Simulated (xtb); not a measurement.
Input for xtb:
```
$ xtb mol.xyz --gfn 1 --chrg -1 --uhf 1 --gbsa toluene --json

# file mol.xyz
12

C      0.25520000     0.36050000     1.25210000
Si     1.34730000    -0.24900000    -0.20320000
C     -0.25960000    -0.38980000    -1.24230000
Si    -1.34250000     0.28120000     0.19250000
H      0.50550000     1.34690000     1.63190000
H      0.25060000    -0.30470000     2.11220000
H      2.30460000     0.74140000    -0.69870000
H      2.03750000    -1.52020000     0.03680000
H     -0.27460000     0.21000000    -2.14790000
H     -0.50430000    -1.40500000    -1.54560000
H     -1.95990000     1.58210000    -0.07140000
H     -2.36000000    -0.65340000     0.68360000
```

Question: Predict the total energy from GFN1-xTB with GBSA(toluene) in xtb.

Answer: -12.408492 Ha

Question: What is the computed partial charges in atom order (GFN1-xTB with GBSA(toluene))?

Answer: C1 -0.22, Si2 -0.10, C3 -0.22, Si4 -0.10, H5 0.00, H6 0.00, H7 -0.10, H8 -0.10, H9 0.00, H10 0.00, H11 -0.10, H12 -0.10
